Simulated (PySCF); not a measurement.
Isomers of C3H11FSi2. Method used: TDDFT B3LYP/def2-SVPD, vertical, gas phase, core orbitals frozen in the response (PySCF 2.14.0, density-fitted response routines). Geometries: PBE0-D3(BJ)/def2-SVP; one conformer of each isolated species. Triplets are in the Tamm–Dancoff approximation. 'Strongest' means the level of largest summed f among the lowest 10 singlets; it needn't be the same kind of state in each.

Question: Rank by computed HOMO–LUMO gap, highest first.
A. `CC([SiH3])([SiH3])CF`
B. `CC[SiH2][C@@H](F)[SiH3]`
C. `C[C@H](F)C([SiH3])[SiH3]`
D. `C[SiH2][C@H](F)C[SiH3]`

Answer: C (8.48 eV), B (8.09 eV), A (7.92 eV), D (7.79 eV).

```json
{"SMILES": "C[C@H](F)C([SiH3])[SiH3]", "gap (eV)": "8.48", "f (strongest)": "0.13", "f (S1)": "0.005", "LUMO (eV)": "-0.01", "S1 (eV)": "7.58", "HOMO (eV)": "-8.49", "S1 mainly": "H→L (97%)"}
{"SMILES": "CC[SiH2][C@@H](F)[SiH3]", "gap (eV)": "8.09", "f (strongest)": "0.12", "f (S1)": "0.021", "LUMO (eV)": "0.08", "S1 (eV)": "6.97", "HOMO (eV)": "-8.01", "S1 mainly": "H→L (71%)"}
{"SMILES": "CC([SiH3])([SiH3])CF", "gap (eV)": "7.92", "f (strongest)": "0.27", "f (S1)": "0.000", "LUMO (eV)": "0.02", "S1 (eV)": "7.04", "HOMO (eV)": "-7.90", "S1 mainly": "H→L (98%)"}
{"SMILES": "C[SiH2][C@H](F)C[SiH3]", "gap (eV)": "7.79", "f (strongest)": "0.14", "f (S1)": "0.006", "LUMO (eV)": "0.01", "S1 (eV)": "6.90", "HOMO (eV)": "-7.78", "S1 mainly": "H→L (97%)"}
```

H and L stand for HOMO and LUMO.

- `C[C@H](F)C([SiH3])[SiH3]`: Löwdin shares by element: HOMO carbon 37% or more, silicon 29% (atoms not listed hold the other 34%); LUMO silicon 35%, hydrogen 8% or more, carbon 7% or more (atoms not listed hold the other 50%).
- `CC[SiH2][C@@H](F)[SiH3]`: Löwdin shares by element: HOMO carbon 32% or more, silicon 27%, fluorine 22% (atoms not listed hold the other 19%); LUMO silicon 38%, carbon 14% or more, fluorine 8% (atoms not listed hold the other 40%).
- `CC([SiH3])([SiH3])CF`: Löwdin shares by element: HOMO carbon 41% or more, silicon 27% (atoms not listed hold the other 32%); LUMO silicon 33%, carbon 10% or more, hydrogen 6% or more (atoms not listed hold the other 51%).
- `C[SiH2][C@H](F)C[SiH3]`: Löwdin shares by element: HOMO carbon 40% or more, silicon 16% or more, fluorine 13% (atoms not listed hold the other 30%); LUMO silicon 31%, carbon 20% or more (atoms not listed hold the other 50%).

Cost: 4 timed runs behind this (TDDFT B3LYP/def2-SVPD; inputs of 17 atoms) took 2.1 to 4.9 min of wall time each, on one thread (processor not recorded).
